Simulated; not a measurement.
The nuclear charge of the hassium ion Hs2+ is varied continuously with 106 electrons held in [Rn] 5f14 6d5 7s1. Method: Dirac Kohn-Sham, LDA (Slater exchange, Perdew-Wang correlation), spin-unpolarised, spherical densities, finite nucleus; open shells are shared between the two j in proportion to 2j + 1; Fermi nuclear charge, rms radius 5.97 fm (estimated from 0.836 A^(1/3) + 0.57 fm); computed with a radial shooting solver on a logarithmic mesh with Libxc functionals. By the Hellmann-Feynman theorem dE/dZ = E(electron-nucleus)/Z, the electronic potential at the nucleus (averaged over a nucleus of fixed radius).

\begin{tabular}{lrrrrr}
Z & E (hartree) & E(electron-nucleus)/Z (hartree) & HOMO & e(HOMO) (eV) & <r> HOMO (bohr) \\ \hline
107.5 & -42303.3531 & -1067.22 & 6d5/2 & -16.790 & 2.041 \\
108 & -42839.6044 & -1077.81 & 6d5/2 & -22.441 & 1.942 \\
108.5 & -43381.1798 & -1088.52 & 6d5/2 & -28.501 & 1.860 \\
109 & -43928.1441 & -1099.36 & 6d5/2 & -34.936 & 1.789 \\
\end{tabular}

The central difference of E at Z = 108 is -1077.827 hartree, to compare with the third column; the second derivative is -21.3 hartree.

Time and hardware: 4 timed runs behind this took 0.21 to 0.22 s of wall time each, on one thread (processor not recorded).
